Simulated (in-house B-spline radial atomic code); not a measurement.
A calculation on neutral plutonium: its settings, and results tabulated from the run. Method: Dirac-Kohn-Sham B97-1, spherical fractional occupations, exact exchange averaged over the configuration, Fermi nucleus of rms radius 5.8948 fm. Calculated with a radial B-spline atomic code at the basis-set limit.

Command:
```bash
python run_scf.py task.json out
```
Settings (nuclear radius in fm, mass in u):
```
Z                94
configuration    [Rn] 5f6 7s2
hamiltonian      dirac
method           b97_1
spin_polarised   False
nucleus          fermi
rms_radius       5.8948
atomic_mass      244.0642
speed_of_light   137.035999084
exact_exchange   averaged over the configuration
```

Output (hartree, bohr):
```
 radial grid: 76 intervals, B-splines of order 8, outer radius 50 bohr

 iter        energy (Eh)    residual
    1      -29654.793848    1.76e+00
    2      -29660.948408    4.46e-01
    3      -29667.365725    1.02e-01
    4      -29667.826092    3.60e-02
    5      -29667.882642    2.17e-02
    6      -29667.896383    5.71e-03
    7      -29667.896304    4.37e-03
    8      -29667.897609    1.25e-03
    9      -29667.897686    1.22e-04
   10      -29667.897687    3.67e-06
   11      -29667.897687    1.53e-07

 total energy                    -29667.89769
 kinetic                           36696.6380
 electron-nucleus                 -76910.8998
 Hartree                           11042.4760
 exact exchange                     -101.4439
 exchange-correlation               -394.6681

 first-order corrections (not in the total)
   Gaunt                            45.5071
   retardation                      -4.7888
   frequency dependence             -1.1063
   self-energy                      37.2631
   Uehling                          -9.6014
   Wichmann-Kroll                    0.5237
   recoil                            0.0375

 orbital      occ     eigenvalue          <r>       <r^2>       <1/r>     <1/r^3>       r_max    small
 1s1/2      2.000     -4484.6259    0.0132294 0.000246568     127.258           -    0.007818  1.34e-01
 2s1/2      2.000      -845.9849    0.0546974  0.00361749      32.341           -     0.04699  3.17e-02
 2p1/2      2.000      -816.9124    0.0441466  0.00247907     32.3243           -     0.03333  3.19e-02
 2p3/2      4.000      -660.3304    0.0546425  0.00364048     23.3601     39942.1     0.04251  2.67e-02
 3s1/2      2.000      -215.6644     0.142506   0.0234062     11.7447           -      0.1327  1.09e-02
 3p1/2      2.000      -202.2668      0.13367   0.0209695     11.6594           -      0.1227  1.09e-02
 3p3/2      4.000      -165.9133     0.152508   0.0270555     9.28789     10075.6      0.1409  9.37e-03
 3d3/2      4.000      -144.5891     0.131363   0.0202537     9.18876     1705.58      0.1082  9.25e-03
 3d5/2      6.000      -137.3087     0.136895   0.0218674     8.72043     1296.05       0.113  8.88e-03
 4s1/2      2.000       -55.9224     0.309157    0.108046     5.03691           -      0.2951  3.99e-03
 4p1/2      2.000       -49.8072     0.307008     0.10742     4.93007           -      0.2908  3.89e-03
 4p3/2      4.000       -40.1951     0.343794    0.134273      4.1189     2697.28      0.3258  3.31e-03
 4d3/2      4.000       -30.4196     0.339625    0.132916     3.94091     429.955      0.3132  3.10e-03
 4d5/2      6.000       -28.6603      0.35057    0.141381     3.77618     317.803      0.3232  2.96e-03
 5s1/2      2.000       -12.5946     0.640969    0.459376     2.24556           -        0.61  1.30e-03
 5p1/2      2.000       -10.1558     0.664964    0.496648     2.13497           -      0.6261  1.21e-03
 5p3/2      4.000        -7.8192     0.743892    0.621179     1.83257     648.075      0.6979  1.00e-03
 4f5/2      6.000       -15.7896     0.337762    0.133332     3.51596     79.4309      0.2734  2.62e-03
 4f7/2      8.000       -15.3236     0.343112    0.137437     3.45419     74.1104      0.2778  2.56e-03
 5d3/2      4.000        -4.2134     0.828889    0.780759     1.60994     85.9673      0.7503  8.05e-04
 5d5/2      6.000        -3.8637     0.857084    0.834811     1.54654     62.4797      0.7739  7.59e-04
 6s1/2      2.000        -1.8772      1.42467     2.27024    0.936828           -       1.299  3.11e-04
 6p1/2      2.000        -1.1560      1.59471     2.86579    0.828093           -       1.416  2.47e-04
 6p3/2      4.000        -0.7831      1.85545     3.89335    0.695471     95.2505        1.62  1.82e-04
 5f5/2      2.571        -0.1371       1.3932     2.48913    0.983131     6.82906       0.983  3.36e-04
 5f7/2      3.429        -0.0997      1.45979     2.78685    0.947693     6.08634       1.004  3.16e-04
 7s1/2      2.000        -0.1541      4.18958     19.9282    0.298254           -       3.528  3.17e-05
```

Cost of the run: 3.2 s on 1 thread of Intel(R) Xeon(R) 6975P-C, on a shared host.

For the Dirac Hamiltonian the kinetic term is c α·p + (β - 1)c².
